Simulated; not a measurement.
Values are calculated unless marked as measured or tabulated.
S3+, 13 electrons, occupied as [Ne] 3s2 3p1. Level of theory: Dirac Kohn-Sham, LDA (Slater exchange, Perdew-Wang correlation), spin-unpolarised, spherical densities, point nucleus; open shells fill j = l - 1/2 first (a radial shooting solver on a logarithmic mesh with Libxc functionals).

Normalised radial functions P(r) = r R(r) (large component), r in bohr:

r          1s1/2   2p1/2
0.003528  0.4218  0.0019
0.005097  0.5928  0.0038
0.007364  0.8240  0.0074
0.01064   1.1271  0.0147
0.01537   1.5063  0.0289
0.02204   1.9372  0.0555
0.03184   2.3900  0.1062
0.046     2.7543  0.1972
0.06646   2.8797  0.3506
0.09603   2.6203  0.5860
0.1376    1.9744  0.8921
0.1989    1.1219  1.2226
0.2873    0.4297  1.4358
0.4151    0.0942  1.3763
0.5998    0.0094  1.0123
0.8597    0.0003  0.5333
1.242     0.0000  0.1729
1.795     0.0000  0.0288
2.593     0.0000  0.0018
3.747     0.0000  0.0000
5.37      0.0000  0.0000

1s1/2: eigenvalue -2440.1 eV, 0 radial nodes, <r> = 0.0971 bohr, 90 % of the charge inside 0.174 bohr. 2p1/2: eigenvalue -199.11 eV, 0 radial nodes, <r> = 0.440 bohr, 90 % of the charge inside 0.734 bohr.

Time and hardware: the run behind this needed 0.1 s on one thread of Arm Neoverse N1. The host was shared with other jobs, which can slow a run.
